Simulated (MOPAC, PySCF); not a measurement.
[Hf(NH2)2(N(CH3)2)2], neutral singlet in the gas phase. 

Z-matrix (Å, degrees):
```
Hf
N 1 2.0556
C 2 1.4466 1 132.77
H 3 1.1082 2 110.30 1 0.32
H 3 1.1186 4 107.81 2 122.65
H 3 1.1186 4 107.79 5 114.66
C 2 1.4515 3 113.63 4 179.99
H 7 1.1157 2 110.97 3 -179.74
H 7 1.1186 8 106.73 2 123.12
H 7 1.1189 8 106.53 9 114.09
N 1 2.0625 2 109.11 3 1.02
H 11 1.0263 1 125.94 2 -96.88
H 11 1.0267 12 107.76 1 170.42
N 1 2.0673 2 109.69 3 118.49
C 14 1.4459 1 130.74 2 -1.36
H 15 1.1098 14 110.78 1 -3.37
H 15 1.1189 16 107.29 14 122.72
H 15 1.1195 16 107.45 17 114.19
C 14 1.4494 15 113.34 16 -179.63
H 19 1.1153 14 110.97 15 -179.04
H 19 1.1190 20 106.43 14 -122.65
H 19 1.1192 20 106.76 21 -114.03
N 1 2.0689 2 108.78 3 -118.15
H 23 1.0268 1 125.15 2 14.53
H 23 1.0269 24 107.21 1 176.98
```
Charge 0, multiplicity 1.

All levels are single points at this geometry (PBE-D3(BJ)/def2-SVP); Pople sets use spherical d functions. Orbital energies aren't observables, and empty levels follow the basis.

B3LYP/6-31G* (LANL2DZ on Hf) in PySCF gives gap (eV) = 5.73.

**Question.** Estimate the gap (eV) from each of these levels: B3LYP-D3(BJ)/def2-TZVP in PySCF; PBE-D3(BJ)/def2-TZVP in PySCF; TPSSh-D3(BJ)/def2-TZVP in PySCF; B3LYP/6-311+G** (LANL2DZ on Hf) in PySCF; B3LYP/LANL2DZ in PySCF; BP86/6-31G* (LANL2DZ on Hf) in PySCF; M06-2X/6-31G* (LANL2DZ on Hf) in PySCF; PBE/6-31G* (LANL2DZ on Hf) in PySCF; SVWN5/6-31G* (LANL2DZ on Hf) in PySCF; HF/6-31G* (LANL2DZ on Hf) in PySCF; PM6 in MOPAC; PM7 in MOPAC.

**Answer.** 
| level | gap (eV) |
|---|---|
| B3LYP-D3(BJ)/def2-TZVP in PySCF | 5.65 |
| PBE-D3(BJ)/def2-TZVP in PySCF | 4.16 |
| TPSSh-D3(BJ)/def2-TZVP in PySCF | 5.23 |
| B3LYP/6-311+G** (LANL2DZ on Hf) in PySCF | 5.46 |
| B3LYP/LANL2DZ in PySCF | 5.68 |
| BP86/6-31G* (LANL2DZ on Hf) in PySCF | 4.18 |
| M06-2X/6-31G* (LANL2DZ on Hf) in PySCF | 7.83 |
| PBE/6-31G* (LANL2DZ on Hf) in PySCF | 4.13 |
| SVWN5/6-31G* (LANL2DZ on Hf) in PySCF | 4.04 |
| HF/6-31G* (LANL2DZ on Hf) in PySCF | 11.34 |
| PM6 in MOPAC | 7.14 |
| PM7 in MOPAC | 9.95 |
